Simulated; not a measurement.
Spin states of GaF3, started from a rough parent molecule geometry. Each multiplicity (1, 3) was relaxed separately from this start (or a copy with other small noise):

```xyz
4

Ga    -0.0308     0.0137    -0.0147
F     -1.4831    -0.9181     0.0457
F      0.0636     1.5965    -0.6429
F      1.4503    -0.6920     0.6119
```

Charge 0. Energies are electronic, without zero-point terms. Runs at multiplicity 5 are not shown (unconverged, doubtful or too high), so this orders the listed states alone. The multiplicity alone is fixed; the spatial state is the one that the search reached.

Problem. What spin state does PBE0/def2-TZVP (unrestricted) prefer here?

Solution. Singlet < triplet. The singlet lies lowest; the triplet follows 105.3 kcal/mol above it.

| state | ΔE (kcal/mol) | <S²> | point group | bonding | Hessian |
|---|---|---|---|---|---|
| singlet | 0.0 | 0.00 | D3h | same bonds, trigonal planar | minimum |
| triplet | 105.3 | 2.01 | Cs | same bonds, pyramidal, angles summing to 281° | minimum |

- singlet: distances Ga1–F2 1.724 Å, Ga1–F3 1.724 Å, Ga1–F4 1.724 Å; angles at Ga1 120, 120, 120°.
- triplet: distances Ga1–F2 1.925 Å, Ga1–F3 1.753 Å, Ga1–F4 1.925 Å; angles at Ga1 62, 110, 110°.
